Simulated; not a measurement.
A nudged elastic band was laid between two geometries of CH3FSSiZn (8 atoms, charge 0, multiplicity 1).

Level of theory: RKS r2SCAN-D4/def2-SVP.

- movable images: 7
- climbing image: yes
- spring: 5.0 eV/Å²
- optimiser: quadratic models (default)
- start path: through a guess of the saddle point
- force threshold: 0.05 eV/Å
- iteration limit: 23
- end points: relaxed

First end point:

```xyz
8
Properties=species:S:1:pos:R:3
F 0.190 0.717 2.346
C 0.505 1.065 1.057
S 1.121 -0.396 0.076
Si -0.640 -0.941 -1.146
Zn -1.059 1.167 -0.213
H 1.346 1.778 1.090
H -0.159 -1.193 -2.539
H -1.304 -2.198 -0.673
```

Last end point:

```xyz
8
Properties=species:S:1:pos:R:3
F 0.832 0.405 2.147
C 0.395 0.845 0.940
S 1.006 -0.409 -0.449
Si -0.928 -0.279 -2.096
Zn -1.428 0.768 -0.006
H 0.990 1.744 0.667
H 0.554 -1.499 0.214
H -1.421 -1.575 -1.418
```

(1) Which bonds break or form, and what moves?

(2) Give the energies along the band, and the barrier.

(3) What is the geometry of the highest image?

(4) What are the harmonic wavenumbers there?

Answers

(1) Bonds broken: Si4–H7. Bonds formed: S3–H7.

(2) It converged. The highest image is number 4 of 0 to 8, 60.1 kcal/mol above the first end and 20.3 kcal/mol above the last; the last end lies 39.8 kcal/mol above the first. A vibrational analysis at the climbing image gives one clearly imaginary mode, 788i cm⁻¹: a first-order saddle point. The orbitals stay closed-shell, which can raise the energy where a bond breaks towards radicals; this wasn't checked here.

```
image  path coordinate (Å)  energy (kcal/mol)  Si4–H7 (Å)  S3–H7 (Å)
    0                 0.00                0.0        1.50       3.02
    1                 0.74                1.4        1.49       2.98
    2                 1.49                9.1        1.49       2.73
    3                 2.23               34.5        1.51       2.19
    4                 2.97               60.1        1.79       1.55
    5                 3.71               48.7        2.52       1.36
    6                 4.45               41.7        3.01       1.35
    7                 5.18               40.4        3.02       1.35
    8                 5.92               39.8        3.00       1.35
```

(3) 
```xyz
8
Properties=species:S:1:pos:R:3
F 0.228 -0.010 1.849
C 0.468 0.900 0.865
S 1.025 0.115 -0.780
Si -1.101 -0.853 -1.549
Zn -1.304 1.098 -0.166
H 1.316 1.535 1.188
H 0.611 -1.296 -1.254
H -1.244 -1.490 -0.155
```

(4) 788i, 66, 131, 194, 242, 311, 333, 427, 448, 578, 696, 908, 981, 1084, 1308, 1447, 1987, 3033 cm⁻¹.

The run took 10 min on 2 threads of Intel(R) Xeon(R) Platinum 8259CL CPU @ 2.50GHz (Skylake/Cascade Lake), with other jobs on the host, peak memory 0.23 GiB.
